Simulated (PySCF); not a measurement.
A side-by-side comparison of computed properties.

First species: C9H9N.
SMILES with atom numbers: `[N:1]#[C:2][CH2:3][C:4]1=[CH:5][C@@H:6]2[CH:7]=[CH:8][C@H:9]1[CH2:10]2` (hydrogens: H11, H12 on C3; H13 on C5; H14 on C6; H15 on C7; H16 on C8; H17 on C9; H18, H19 on C10)

Second species: C9H9N.
SMILES: `C=C/C=C/C1=CC=CC=N1`

Levels: PBE0/pcSseg-1 for HOMO energy, LUMO energy and HOMO–LUMO gap. Geometries: GFN2-xTB. Each species is one conformer at its optimised geometry, gas phase, non-relativistic unless stated; the electronic structure was computed with PySCF and density fitting.

The conformers computed, where there is a choice (atom-mapped SMILES and torsion angles):
- `[CH2:1]=[CH:2]/[CH:3]=[CH:4]/[c:5]1[cH:6][cH:7][cH:8][cH:9][n:10]1`: C1–C2–C3–C4 180°, C3–C4–C5–C6 180°

The conformers of `N#CCC1=C[C@@H]2C=C[C@H]1C2` aren't listed.

Values for the first species:

```
HOMO energy   : -6.76 eV
LUMO energy   : -0.66 eV
HOMO–LUMO gap : 6.10 eV
```

Q: Estimate the same properties for the second species, and the change in each.

A: 
```json
{"property": "HOMO energy", "first": "-6.76 eV", "second": "-6.30 eV", "second less first": "+0.46 eV"}
{"property": "LUMO energy", "first": "-0.66 eV", "second": "-1.68 eV", "second less first": "-1.02 eV"}
{"property": "HOMO–LUMO gap", "first": "6.10 eV", "second": "4.62 eV", "second less first": "-1.48 eV"}
```

Timing: of two timed runs behind this (PBE0/pcSseg-1 NMR shielding; inputs of 19 atoms), the shorter needed 52 s of wall time and the longer 63 s, on one thread (processor not recorded).
